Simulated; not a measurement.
Results of a calculation; reference values are marked as such.
Kinetic energies: the exact non-interacting value of the Kohn-Sham orbitals and orbital-free approximations, as 100 (|E| - |E exact|)/|E exact|, negative where the magnitude is too small. Species: Xe3+ [Kr] 4d10 5s2 5p3; Li+ [He]; Cr21+ [He] 2s1; La3+ [Xe]; Ce4+ [Xe]. Level of theory: non-relativistic Kohn-Sham, exchange-only LDA, spin-polarised, spherical densities, point nucleus (a radial shooting solver on a logarithmic mesh with Libxc functionals). Every spin shell is full or empty, so the densities are truly spherical. Functionals are evaluated on that one density, not self-consistently.

| functional | Xe3+ | Li+ | Cr21+ | La3+ | Ce4+ |
|---|---|---|---|---|---|
| exact (hartree) | 7221.45 | 7.00865 | 621.575 | 8210.87 | 8555.05 |
| Thomas-Fermi | -5.19 | -10.03 | -9.95 | -5.14 | -5.13 |
| von Weizsacker | -59.49 | 0.00 | -7.36 | -60.19 | -60.40 |
| TF + vW | +35.32 | +89.97 | +82.69 | +34.67 | +34.47 |
| TF + vW/9 | -0.69 | +1.08 | +0.34 | -0.72 | -0.73 |
| TF + vW/5 | +2.91 | +9.97 | +8.57 | +2.82 | +2.79 |
| APBEK | +0.10 | +0.61 | +0.10 | +0.06 | +0.05 |
| Pearson | -0.92 | -3.79 | -4.09 | -0.93 | -0.93 |
| PG1 | +14.59 | +52.80 | +47.37 | +14.25 | +14.15 |

Time and hardware: 5 timed runs behind this took 0.1 to 0.31 s of wall time each (median 0.3 s), on one thread (processor not recorded).
